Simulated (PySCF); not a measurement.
HAlCl2, singlet, at a GFN2-xTB geometry (such geometries of metal compounds can be far from the true shape); PBE0/def2-SVP, IEF-PCM(2-propanol) in PySCF.

The PySCF input:
```python
from pyscf import gto, scf, dft, solvent

mol = gto.M(
    atom='''
Al   -0.410061   -0.462672    0.164351
H    -1.385366   -1.563110    0.555250
Cl    1.444473   -0.509083    0.971402
Cl   -1.049404    0.954839   -1.129745
''',
    basis='def2-svp',
    charge=0,
    spin=0,
    verbose=4,
)

mf = dft.RKS(mol)
mf.xc = 'pbe0'
mf = mf.PCM()
mf.with_solvent.method = 'IEF-PCM'
mf.with_solvent.eps = 19.264
mf.kernel()
```

The log (banner, timings and long lists left out):

```
PySCF version 2.14.0

[INPUT] verbose = 4
[INPUT] num. atoms = 4
[INPUT] num. electrons = 48
[INPUT] charge = 0
[INPUT] spin (= nelec alpha-beta = 2S) = 0
[INPUT] symmetry False subgroup None
[INPUT] Mole.unit = angstrom
[INPUT] Symbol           X                Y                Z      unit          X                Y                Z       unit  Magmom
[INPUT]  1 Al    -0.410061000000  -0.462672000000   0.164351000000 AA   -0.774902984365  -0.874323365505   0.310578378298 Bohr   0.0
[INPUT]  2 H     -1.385366000000  -1.563110000000   0.555250000000 AA   -2.617962322284  -2.953849802569   1.049270430665 Bohr   0.0
[INPUT]  3 Cl     1.444473000000  -0.509083000000   0.971402000000 AA    2.729658364329  -0.962027444672   1.835683736855 Bohr   0.0
[INPUT]  4 Cl    -1.049404000000   0.954839000000  -1.129745000000 AA   -1.983086154023   1.804384203054  -2.134908640597 Bohr   0.0

nuclear repulsion = 168.822459745249
number of shells = 27
number of NR pGTOs = 115
number of NR cGTOs = 59
basis = def2-svp
ecp = {}

******** <class 'pyscf.solvent._attach_solvent.PCMRKS'> ********
method = PCMRKS
initial guess = minao
damping factor = 0
level_shift factor = 0
DIIS = <class 'pyscf.scf.diis.CDIIS'>
diis_start_cycle = 1
diis_space = 8
diis_damp = 0
SCF conv_tol = 1e-09
SCF conv_tol_grad = None
SCF max_cycles = 50
direct_scf = True
direct_scf_tol = 1e-13
XC library pyscf.dft.libxc version 7.1.2
    S. Lehtola, C. Steigemann, M. J. T. Oliveira, and M. A. L. Marques,  SoftwareX 7, 1–5 (2018)
XC functionals = pbe0
    C. Adamo and V. Barone,  J. Chem. Phys. 110, 6158 (1999)
    M. Ernzerhof and G. E. Scuseria,  J. Chem. Phys. 110, 5029 (1999)
radial grids:
    Treutler-Ahlrichs [JCP 102, 346 (1995); DOI:10.1063/1.469408] (M4) radial grids

becke partition: Becke, JCP 88, 2547 (1988); DOI:10.1063/1.454033
pruning grids: <function nwchem_prune>
grids dens level: 3
symmetrized grids: False
atomic radii adjust function: <function treutler_atomic_radii_adjust>
small_rho_cutoff = 0
******** <class 'pyscf.solvent.pcm.PCM'> (In testing) ********

WARN: PCM is an experimental feature. It is still in testing.
Features and APIs may be changed in the future.

lebedev_order = 29 (302 grids per sphere)
eps = 19.264
frozen = False
Set gradient conv threshold to 3.16228e-05
Initial guess from minao.
tot grids = 66752
PCM E_diel = -0.000662573904169814
Solvent Energy = -0.000662573904169814
init E= -1162.90108523088
  HOMO = -0.344548240788078  LUMO = -0.044438655635072  gap/eV = 8.16640
PCM E_diel = -0.011813761908238
Solvent Energy = -0.011813761908238
cycle= 1 E= -1162.75680689261  delta_E= 0.144  |g|= 0.289  |ddm|=    2
  HOMO = -0.308447757576134  LUMO = -0.0224400798763233  gap/eV = 7.78267
PCM E_diel = -0.00387927857329329
Solvent Energy = -0.00387927857329329
cycle= 2 E= -1162.76307409872  delta_E= -0.00627  |g|= 0.255  |ddm|= 0.731
  HOMO = -0.324927789428439  LUMO = -0.0191306586097242  gap/eV = 8.32116
PCM E_diel = -0.0073442737352478
Solvent Energy = -0.0073442737352478
cycle= 3 E= -1162.78099731035  delta_E= -0.0179  |g|= 0.0134  |ddm|= 0.355
  HOMO = -0.327199066505381  LUMO = -0.0196726541087093  gap/eV = 8.36822
PCM E_diel = -0.00708729745332551
Solvent Energy = -0.00708729745332551
cycle= 4 E= -1162.78105256696  delta_E= -5.53e-05  |g|= 0.00404  |ddm|= 0.0189
  HOMO = -0.326828901778046  LUMO = -0.0192132457213949  gap/eV = 8.37065
PCM E_diel = -0.00716693894432846
Solvent Energy = -0.00716693894432846
cycle= 5 E= -1162.78105747842  delta_E= -4.91e-06  |g|= 0.000596  |ddm|= 0.00562
  HOMO = -0.326803828072979  LUMO = -0.0192353595868888  gap/eV = 8.36936
PCM E_diel = -0.00716015163696595
Solvent Energy = -0.00716015163696595
cycle= 6 E= -1162.78105760235  delta_E= -1.24e-07  |g|= 6.89e-05  |ddm|= 0.00108
  HOMO = -0.326805941705532  LUMO = -0.0192292064590767  gap/eV = 8.36959
PCM E_diel = -0.00716029224021371
Solvent Energy = -0.00716029224021371
cycle= 7 E= -1162.78105760468  delta_E= -2.33e-09  |g|= 6.35e-06  |ddm|= 0.000197
  HOMO = -0.326806310366629  LUMO = -0.0192293767334268  gap/eV = 8.36959
PCM E_diel = -0.00716032343674503
Solvent Energy = -0.00716032343674503
cycle= 8 E= -1162.78105760469  delta_E= -1.3e-11  |g|= 1.99e-06  |ddm|= 1.8e-05
  HOMO = -0.3268063000603  LUMO = -0.0192293632288463  gap/eV = 8.36959
PCM E_diel = -0.0071603252336293
Solvent Energy = -0.0071603252336293
Extra cycle  E= -1162.7810576047  delta_E= -2.05e-12  |g|= 1.08e-06  |ddm|= 2.74e-06
converged SCF energy = -1162.7810576047
```
